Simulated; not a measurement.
`N[CH2][InH][NH2]` + `PS` → `NCSP` + `[NH2][InH2]`  (substitution at a C–In bond)

Calculated with an electronic-structure code (gas phase, PBE0-D4/def2-TZVP geometries, no zero-point term in ΔE). CCSD(T)/CBS adds triple-zeta CCSD(T) − MP2 to the extrapolated MP2 energy (def2 sets, frozen cores). This one scheme is used for every species. DFT in def2-TZVPP. B3LYP here is the variant with VWN-RPA as its local correlation; programs differ in this. def2 core potentials past Kr. For In outer-core shells are correlated without core-valence functions, which leaves a few kJ/mol of doubt a bond. One conformer a species, not always the lowest.

(1) Is it downhill or uphill in electronic energy at CCSD(T)/CBS, and by how much? (Estimate.)

(2) What do these levels give: PBE-D4, B3LYP-D4, ωB97X-V, B2PLYP, r2SCAN, PBE0, B3LYP, MP2/def2-TZVPP, SCS-MP2/def2-TZVPP, CCSD(T)/def2-TZVPP, MP2/def2-QZVPP, MP2/CBS(def2)? (An estimate is asked.)

Largest T1 diagnostic among the species: 0.016.

Results:

(1) Computed: Downhill: ΔE = -8.1 kJ/mol.

(2) The calculation gave: PBE-D4 -14.6, B3LYP-D4 -13.2, ωB97X-V -16.7, B2PLYP -10.3, r2SCAN -15.0, PBE0 -15.1, B3LYP -9.1, MP2/def2-TZVPP -9.0, SCS-MP2/def2-TZVPP -8.9, CCSD(T)/def2-TZVPP -9.0, MP2/def2-QZVPP -8.3, MP2/CBS(def2) -8.1 kJ/mol.

The D4 term adds −4.1 kJ/mol with B3LYP and −2.0 kJ/mol with PBE0; it sums over pairs of atoms, weighted by their polarisabilities, and B3LYP, whose exchange is more repulsive, gets the larger term. In def2-TZVPP, CCSD(T) changes the Hartree–Fock value by +9.9 kJ/mol (the triples alone add −1.1 kJ/mol) and MP2 changes it by +9.9 kJ/mol.

Wall-clock times of runs on species here (5 to 11 atoms): PBE-D4/def2-TZVPP single point (4 runs), 0.95 to 3.8 s each; wB97X-V/def2-TZVPP single point (4 runs), 3.1 to 12 s each; MP2/def2-QZVPP single point (3 runs), 8 to 31 s each; CCSD(T)/def2-TZVPP single point (4 runs), 4.2 s to 2.6 min each. They ran on 2 to 4 threads of Arm Neoverse V1 (where recorded). Some hosts were shared with other jobs. The program was a development build.
